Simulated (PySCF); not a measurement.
PySCF input file for Ga(H)2(Me)(NH3) (CH₈GaN), SMILES N.[CH3][GaH2] (of its parts, which are bonded in the computed structure), neutral, multiplicity 1, B3LYP/def2-TZVPD. Coordinates come from a B3LYP-D3(BJ)/def2-SVP optimisation. The structure was generated by enumeration; whether it is a known compound was not checked.

```python
import numpy as np
from pyscf import gto, scf, dft, lo
from pyscf.data import radii
from pyscf.prop.polarizability import rks as pol

mol = gto.M(
    atom='''
    Ga   -0.48322724    0.13289190    0.00000000
    H    -1.26594489   -0.12207496    1.35952691
    H    -1.26594490   -0.12207496   -1.35952690
    C     1.00312110    1.47245840   -0.00000000
    H     0.59132988    2.49564097    0.00000000
    H     1.64287321    1.38231376   -0.89422656
    H     1.64287322    1.38231377    0.89422656
    N     0.70178260   -1.70377568    0.00000000
    H     1.30196126   -1.75748992   -0.82510386
    H     0.09973057   -2.52910826   -0.00000000
    H     1.30196127   -1.75748991    0.82510385
    ''',
    basis='def2-TZVPD',
    charge=0,
    spin=0,
    symmetry=True,
    max_memory=1600,
    verbose=4,
)
mf = dft.RKS(mol, xc='b3lyp').density_fit(auxbasis='def2-universal-jkfit')
mf.grids.level = 3
mf.conv_tol = 1e-10
mf.max_cycle = 100
mf.kernel()
mf.analyze()

# [left out here: the lines that compute and print the populations, bond orders and multipoles]
```

It prints:

```
[...]
MO #152 (A' #97), energy= 2.52026820595652 occ= 0
MO #153 (A" #56), energy= 2.54429552733219 occ= 0
MO #154 (A' #98), energy= 2.57424448212758 occ= 0
MO #155 (A' #99), energy= 2.58608863953603 occ= 0
MO #156 (A" #57), energy= 2.59081689694435 occ= 0
MO #157 (A' #100), energy= 2.63063616089557 occ= 0
MO #158 (A" #58), energy= 2.68647139819967 occ= 0
MO #159 (A" #59), energy= 2.69823559208025 occ= 0
MO #160 (A' #101), energy= 2.71807509972699 occ= 0
MO #161 (A' #102), energy= 2.76453880524038 occ= 0
MO #162 (A' #103), energy= 2.79245494195119 occ= 0
MO #163 (A" #60), energy= 2.80521510572319 occ= 0
MO #164 (A' #104), energy= 2.89349178248681 occ= 0
MO #165 (A' #105), energy= 2.93294356120524 occ= 0
MO #166 (A' #106), energy= 2.96186145721179 occ= 0
MO #167 (A" #61), energy= 3.05810804291372 occ= 0
MO #168 (A' #107), energy= 3.09698809542052 occ= 0
MO #169 (A" #62), energy= 3.23763703409596 occ= 0
MO #170 (A' #108), energy= 3.23930172577305 occ= 0
MO #171 (A" #63), energy= 3.27486794510526 occ= 0
MO #172 (A' #109), energy= 3.29529194090448 occ= 0
MO #173 (A' #110), energy= 3.32519700001592 occ= 0
MO #174 (A" #64), energy= 3.35376935866108 occ= 0
MO #175 (A' #111), energy= 3.36687135269001 occ= 0
MO #176 (A" #65), energy= 3.39299013475957 occ= 0
MO #177 (A' #112), energy= 3.6490847611541 occ= 0
MO #178 (A" #66), energy= 3.66879014148695 occ= 0
MO #179 (A' #113), energy= 3.68457088179821 occ= 0
MO #180 (A" #67), energy= 3.78816220886014 occ= 0
MO #181 (A' #114), energy= 3.83823437653274 occ= 0
MO #182 (A' #115), energy= 4.12548863638394 occ= 0
MO #183 (A' #116), energy= 4.27967930418248 occ= 0
MO #184 (A" #68), energy= 4.28352756754022 occ= 0
MO #185 (A' #117), energy= 4.30654003517232 occ= 0
MO #186 (A" #69), energy= 4.34489717920641 occ= 0
MO #187 (A" #70), energy= 4.36385184384908 occ= 0
MO #188 (A' #118), energy= 4.38349907424046 occ= 0
MO #189 (A' #119), energy= 4.51521472246329 occ= 0
MO #190 (A" #71), energy= 4.7537164422927 occ= 0
MO #191 (A' #120), energy= 4.7599470981951 occ= 0
MO #192 (A" #72), energy= 4.87721075861881 occ= 0
MO #193 (A' #121), energy= 4.91110977497461 occ= 0
MO #194 (A' #122), energy= 5.11231817711465 occ= 0
MO #195 (A" #73), energy= 5.36078410197098 occ= 0
MO #196 (A' #123), energy= 5.36938807464384 occ= 0
MO #197 (A' #124), energy= 5.55257151690895 occ= 0
MO #198 (A' #125), energy= 5.75981471038509 occ= 0
MO #199 (A' #126), energy= 22.3818902397233 occ= 0
MO #200 (A' #127), energy= 31.9421304099798 occ= 0
 ** Mulliken pop on meta-lowdin orthogonal AOs  **
 ** Mulliken pop  **
pop of  0 Ga 1s           1.99997
pop of  0 Ga 2s           1.99964
pop of  0 Ga 3s           1.99793
pop of  0 Ga 4s           1.04382
pop of  0 Ga 5s           0.00310
pop of  0 Ga 6s           0.00071
pop of  0 Ga 7s           0.00081
pop of  0 Ga 2px          1.99996
pop of  0 Ga 2py          1.99996
pop of  0 Ga 2pz          1.99996
pop of  0 Ga 3px          1.99984
pop of  0 Ga 3py          1.99981
pop of  0 Ga 3pz          1.99987
pop of  0 Ga 4px          0.55578
pop of  0 Ga 4py          0.37372
pop of  0 Ga 4pz          0.79736
pop of  0 Ga 5px          0.00438
pop of  0 Ga 5py          0.00325
pop of  0 Ga 5pz          0.00400
pop of  0 Ga 6px          0.00010
pop of  0 Ga 6py          0.00009
pop of  0 Ga 6pz          0.00007
pop of  0 Ga 3dxy         1.99789
pop of  0 Ga 3dyz         1.99878
pop of  0 Ga 3dz^2        1.99786
pop of  0 Ga 3dxz         1.99777
pop of  0 Ga 3dx2-y2      1.99880
pop of  0 Ga 4dxy         0.00204
pop of  0 Ga 4dyz         0.00078
pop of  0 Ga 4dz^2        0.00211
pop of  0 Ga 4dxz         0.00172
pop of  0 Ga 4dx2-y2      0.00074
pop of  0 Ga 5dxy         0.00100
pop of  0 Ga 5dyz         0.00083
pop of  0 Ga 5dz^2        0.00099
pop of  0 Ga 5dxz         0.00046
pop of  0 Ga 5dx2-y2      0.00054
pop of  0 Ga 6dxy         0.00016
pop of  0 Ga 6dyz         0.00025
pop of  0 Ga 6dz^2        0.00021
pop of  0 Ga 6dxz         0.00029
pop of  0 Ga 6dx2-y2      0.00033
pop of  0 Ga 7dxy         0.00013
pop of  0 Ga 7dyz         0.00012
pop of  0 Ga 7dz^2        0.00021
pop of  0 Ga 7dxz         0.00014
pop of  0 Ga 7dx2-y2      0.00010
pop of  0 Ga 4f-3         0.00004
pop of  0 Ga 4f-2         0.00003
pop of  0 Ga 4f-1         0.00008
pop of  0 Ga 4f+0         0.00001
pop of  0 Ga 4f+1         0.00073
pop of  0 Ga 4f+2         0.00004
pop of  0 Ga 4f+3         0.00017
pop of  1 H 1s            1.11828
pop of  1 H 2s            0.00072
pop of  1 H 3s            0.00043
pop of  1 H 2px           0.00050
pop of  1 H 2py           0.00015
pop of  1 H 2pz           0.00074
pop of  1 H 3px           0.00039
pop of  1 H 3py           0.00032
pop of  1 H 3pz           0.00048
pop of  2 H 1s            1.11828
pop of  2 H 2s            0.00072
pop of  2 H 3s            0.00043
pop of  2 H 2px           0.00050
pop of  2 H 2py           0.00015
pop of  2 H 2pz           0.00074
pop of  2 H 3px           0.00039
pop of  2 H 3py           0.00032
pop of  2 H 3pz           0.00048
pop of  3 C 1s            1.99988
pop of  3 C 2s            1.08212
pop of  3 C 3s            0.00147
pop of  3 C 4s            0.00259
pop of  3 C 5s            0.00057
pop of  3 C 6s            0.00009
pop of  3 C 2px           1.17998
pop of  3 C 2py           1.18519
pop of  3 C 2pz           1.10053
pop of  3 C 3px           0.00100
pop of  3 C 3py           0.00115
pop of  3 C 3pz           0.00111
pop of  3 C 4px           0.00017
pop of  3 C 4py           0.00017
pop of  3 C 4pz           0.00044
pop of  3 C 3dxy          0.00035
pop of  3 C 3dyz          0.00012
pop of  3 C 3dz^2         0.00056
pop of  3 C 3dxz          0.00106
pop of  3 C 3dx2-y2       0.00038
pop of  3 C 4dxy          0.00023
pop of  3 C 4dyz          0.00006
pop of  3 C 4dz^2         0.00026
pop of  3 C 4dxz          0.00048
pop of  3 C 4dx2-y2       0.00035
pop of  3 C 5dxy          0.00013
pop of  3 C 5dyz          0.00006
pop of  3 C 5dz^2         0.00017
pop of  3 C 5dxz          0.00001
pop of  3 C 5dx2-y2       0.00008
pop of  3 C 4f-3          0.00016
pop of  3 C 4f-2          0.00001
pop of  3 C 4f-1          0.00010
pop of  3 C 4f+0          0.00000
pop of  3 C 4f+1          0.00119
pop of  3 C 4f+2          0.00002
pop of  3 C 4f+3          0.00042
pop of  4 H 1s            0.87876
pop of  4 H 2s            0.00315
pop of  4 H 3s            0.00206
pop of  4 H 2px           0.00037
pop of  4 H 2py           0.00075
pop of  4 H 2pz           0.00009
pop of  4 H 3px           0.00031
pop of  4 H 3py           0.00016
pop of  4 H 3pz           0.00040
pop of  5 H 1s            0.89456
pop of  5 H 2s            0.00318
pop of  5 H 3s            0.00201
pop of  5 H 2px           0.00045
pop of  5 H 2py           0.00029
pop of  5 H 2pz           0.00046
pop of  5 H 3px           0.00024
pop of  5 H 3py           0.00026
pop of  5 H 3pz           0.00034
pop of  6 H 1s            0.89456
pop of  6 H 2s            0.00318
pop of  6 H 3s            0.00201
pop of  6 H 2px           0.00045
pop of  6 H 2py           0.00029
pop of  6 H 2pz           0.00046
pop of  6 H 3px           0.00024
pop of  6 H 3py           0.00026
pop of  6 H 3pz           0.00034
pop of  7 N 1s            1.99991
pop of  7 N 2s            1.33937
pop of  7 N 3s            0.00116
pop of  7 N 4s            0.00181
pop of  7 N 5s            0.00070
pop of  7 N 6s            0.00010
pop of  7 N 2px           1.35438
pop of  7 N 2py           1.49414
pop of  7 N 2pz           1.25671
pop of  7 N 3px           0.00209
pop of  7 N 3py           0.00342
pop of  7 N 3pz           0.00114
pop of  7 N 4px           0.00025
pop of  7 N 4py           0.00036
pop of  7 N 4pz           0.00019
pop of  7 N 3dxy          0.00158
pop of  7 N 3dyz          0.00050
pop of  7 N 3dz^2         0.00078
pop of  7 N 3dxz          0.00196
pop of  7 N 3dx2-y2       0.00130
pop of  7 N 4dxy          0.00041
pop of  7 N 4dyz          0.00003
pop of  7 N 4dz^2         0.00029
pop of  7 N 4dxz          0.00027
pop of  7 N 4dx2-y2       0.00010
pop of  7 N 5dxy          0.00066
pop of  7 N 5dyz          0.00004
pop of  7 N 5dz^2         0.00046
pop of  7 N 5dxz          0.00068
pop of  7 N 5dx2-y2       0.00021
pop of  7 N 4f-3          0.00005
pop of  7 N 4f-2          0.00000
pop of  7 N 4f-1          0.00003
pop of  7 N 4f+0          0.00001
pop of  7 N 4f+1          0.00108
pop of  7 N 4f+2          0.00007
pop of  7 N 4f+3          0.00043
pop of  8 H 1s            0.73849
pop of  8 H 2s            0.00376
pop of  8 H 3s            0.00387
pop of  8 H 2px           0.00071
pop of  8 H 2py           0.00131
pop of  8 H 2pz           0.00087
pop of  8 H 3px           0.00039
pop of  8 H 3py           0.00048
pop of  8 H 3pz           0.00033
pop of  9 H 1s            0.73549
pop of  9 H 2s            0.00378
pop of  9 H 3s            0.00387
pop of  9 H 2px           0.00135
pop of  9 H 2py           0.00152
pop of  9 H 2pz           0.00001
pop of  9 H 3px           0.00040
pop of  9 H 3py           0.00024
pop of  9 H 3pz           0.00050
pop of  10 H 1s           0.73849
pop of  10 H 2s           0.00376
pop of  10 H 3s           0.00387
pop of  10 H 2px          0.00071
pop of  10 H 2py          0.00131
pop of  10 H 2pz          0.00087
pop of  10 H 3px          0.00039
pop of  10 H 3py          0.00048
pop of  10 H 3pz          0.00033
 [note: PySCF takes these on meta-Lowdin orbitals]
 ** Mulliken atomic charges  **
charge of    0Ga =      0.21054
charge of    1H =     -0.12201
charge of    2H =     -0.12201
charge of    3C =     -0.56267
charge of    4H =      0.11395
charge of    5H =      0.09821
charge of    6H =      0.09821
charge of    7N =     -0.46669
charge of    8H =      0.24980
charge of    9H =      0.25285
charge of   10H =      0.24980
Dipole moment(X, Y, Z, Debye):  2.80551, -3.78879, -0.00000
Mulliken charges [ 0.365  -0.2002 -0.2002 -0.8368  0.2063  0.2154  0.2154 -0.6231  0.2921
  0.274   0.2921] spin [0. 0. 0. 0. 0. 0. 0. 0. 0. 0. 0.]
lowdin charges [ 0.39   -0.1254 -0.1254 -0.2999 -0.016  -0.0153 -0.0153  0.0039  0.0695
  0.0644  0.0695] spin [0. 0. 0. 0. 0. 0. 0. 0. 0. 0. 0.]
meta_lowdin charges [ 0.2105 -0.122  -0.122  -0.5627  0.1139  0.0982  0.0982 -0.4667  0.2498
  0.2529  0.2498] spin [0. 0. 0. 0. 0. 0. 0. 0. 0. 0. 0.]
IAO charges [ 0.4189 -0.1775 -0.1775 -0.7202  0.1429  0.1265  0.1265 -0.5945  0.2839
  0.287   0.2839] spin [0. 0. 0. 0. 0. 0. 0. 0. 0. 0. 0.]
bond order Ga1-H2: Mayer 0.907, Wiberg (Lowdin) 0.853
bond order Ga1-H3: Mayer 0.907, Wiberg (Lowdin) 0.853
bond order H2-H3: Mayer 0.056, Wiberg (Lowdin) 0.119
bond order Ga1-C4: Mayer 0.837, Wiberg (Lowdin) 0.987
bond order H2-C4: Mayer 0.040, Wiberg (Lowdin) 0.141
bond order H3-C4: Mayer 0.040, Wiberg (Lowdin) 0.141
bond order Ga1-H5: Mayer 0.054, Wiberg (Lowdin) 0.146
bond order C4-H5: Mayer 0.990, Wiberg (Lowdin) 1.001
bond order Ga1-H6: Mayer 0.058, Wiberg (Lowdin) 0.146
bond order C4-H6: Mayer 0.983, Wiberg (Lowdin) 0.999
bond order H5-H6: Mayer 0.029, Wiberg (Lowdin) 0.141
bond order Ga1-H7: Mayer 0.058, Wiberg (Lowdin) 0.146
bond order C4-H7: Mayer 0.983, Wiberg (Lowdin) 0.999
bond order H5-H7: Mayer 0.029, Wiberg (Lowdin) 0.141
bond order H6-H7: Mayer 0.026, Wiberg (Lowdin) 0.138
bond order Ga1-N8: Mayer 0.465, Wiberg (Lowdin) 0.656
bond order C4-N8: Mayer 0.013, Wiberg (Lowdin) 0.125
bond order N8-H9: Mayer 0.936, Wiberg (Lowdin) 1.046
bond order N8-H10: Mayer 0.938, Wiberg (Lowdin) 1.047
bond order H9-H10: Mayer 0.019, Wiberg (Lowdin) 0.114
bond order N8-H11: Mayer 0.936, Wiberg (Lowdin) 1.046
bond order H9-H11: Mayer 0.019, Wiberg (Lowdin) 0.113
bond order H10-H11: Mayer 0.019, Wiberg (Lowdin) 0.114
dipole / D [ 2.8055 -3.7888 -0.    ] traceless quadrupole (Buckingham) / D A [[-3.6351 -7.4383  0.    ]
 [-7.4383  9.0873  0.    ]
 [ 0.      0.     -5.4522]]
ESP charges [ 0.6923 -0.315  -0.315  -0.5923  0.1092  0.0959  0.0959 -0.5716  0.2713
  0.2578  0.2713]
Isotropic polarizability 61.2345234437
Polarizability anisotropy 5.26700986171
```

The run converged. The polarizabilities are in bohr³. The printed anisotropy is formed from the diagonal elements of the tensor alone (61.88, 63.90, 57.92) and leaves out the xy element, 4.18 bohr³ in this orientation, so it depends on the axes and is well below the true, rotation-invariant anisotropy.

Cost: around 60 core-seconds (rough).
